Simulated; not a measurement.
The numbers below are computed, except where a source is named.
Species: I3+. Configuration: [Kr] 4d10 5s2 5p2. Code: a radial shooting solver on a logarithmic mesh with Libxc functionals. Model: Dirac Kohn-Sham, Wu-Cohen GGA, spin-unpolarised, spherical densities, point nucleus; open shells fill j = l - 1/2 first.

Spin-orbit splittings of the eigenvalues, e(l+1/2) - e(l-1/2), with zeta = 2 splitting/(2l+1) and mean radii in bohr:

\begin{tabular}{lrrrrr}
shell & occ. & splitting (eV) & zeta (eV) & <r> j=l-1/2 & <r> j=l+1/2 \\ \hline
2p & 6 & 298.8 & 199.2 & 0.09846 & 0.1041 \\
3p & 6 & 56.22 & 37.48 & 0.3041 & 0.3156 \\
3d & 10 & 11.82 & 4.729 & 0.2865 & 0.2902 \\
4p & 6 & 11.00 & 7.333 & 0.7720 & 0.8002 \\
4d & 10 & 1.731 & 0.6923 & 0.9102 & 0.9213 \\
4f & 0 & 0.03670 & 0.01049 & 2.526 & 2.541 \\
5p & 2 & 1.461 & 0.9741 & 2.063 & 2.132 \\
\end{tabular}

Run time: the run behind this needed 0.2 s (wall time) on one thread of Arm Neoverse N1. The host was shared with other jobs.
